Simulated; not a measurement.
Reactions of ClH$_{7}$N$_{2}$O$_{2}$Si$_{2}$ (`N[SiH](O)O[SiH](N)Cl`).

Gas-phase electronic energies from the program, PBE0-D4/def2-TZVP geometries. CCSD(T)/CBS adds triple-zeta CCSD(T) − MP2 to the extrapolated MP2 energy (def2 sets, frozen cores). This one scheme is used for every species. DFT in def2-TZVPP. Each species was taken in one conformer, which may not be the lowest.

```tsv
reaction	CCSD(T)/CBS(def2) (eV)
`N[Si@H](Cl)O[Si@@H](N)O` + `N[SiH](O)O` → `N[Si@H](O)O[Si@@H](N)O` + `N[SiH](O)Cl`	-0.05
`N[Si@H](Cl)O[Si@@H](N)O` + H₂S → `N[SiH](S)Cl` + `N[SiH](O)O`	0.68
`N[Si@H](Cl)O[Si@@H](N)O` + `N[SiH](N)F` → `N[Si@H](F)N[Si@@H](N)Cl` + `N[SiH](O)O`	0.58
`N[Si@H](Cl)O[Si@@H](N)O` + `C=N` → `C=N[SiH](N)Cl` + `N[SiH](O)O`	0.83
`N[Si@H](Cl)O[Si@@H](N)O` + `N[SiH](Cl)Cl` → `N[SiH](Cl)[Si](N)(Cl)Cl` + `N[SiH](O)O`	?
`N[Si@H](Cl)O[Si@@H](N)O` + H–F → `N[SiH](O)F` + `N[SiH](O)Cl`	?
`N[Si@H](Cl)O[Si@@H](N)O` + `N[SiH3]` → `N[SiH](Cl)N[SiH3]` + `N[SiH](O)O`	0.50
`N[Si@H](Cl)O[Si@@H](N)O` + CH₃OH → `CO[SiH](N)Cl` + `N[SiH](O)O`	0.20
`N[Si@H](Cl)O[Si@@H](N)O` + CH₃NH₂ → `CN[SiH](N)O` + `N[SiH](O)Cl`	?
`N[Si@H](Cl)O[Si@@H](N)O` + `[SiH3]S` → `N[SiH](O)S[SiH3]` + `N[SiH](O)Cl`	0.62
```

(1) Fill in the missing values. (Best estimate.)

Largest T1 diagnostic: 0.012, for `C=N`.

Results:

(1) The program gave: `N[Si@H](Cl)O[Si@@H](N)O` + `N[SiH](Cl)Cl` → `N[SiH](Cl)[Si](N)(Cl)Cl` + `N[SiH](O)O`: +1.35 eV; `N[Si@H](Cl)O[Si@@H](N)O` + H–F → `N[SiH](O)F` + `N[SiH](O)Cl`: -0.26 eV; `N[Si@H](Cl)O[Si@@H](N)O` + CH₃NH₂ → `CN[SiH](N)O` + `N[SiH](O)Cl`: +0.66 eV.

Wall times of runs on species here (2 to 15 atoms): PBE0-D4/def2-TZVPP single point (22 runs), 0.15 to 8.1 s each on 2 to 4 threads, plus one NVIDIA H100 GPU for 4 of the runs; PBE0-D4/def2-TZVP vibrational analysis (16 runs), 1.2 s to 2.8 min each on 2 to 4 threads. They ran on various AMD EPYC and Arm Neoverse processors (where recorded). Some hosts and some GPUs were shared with other jobs. The program was a development build.
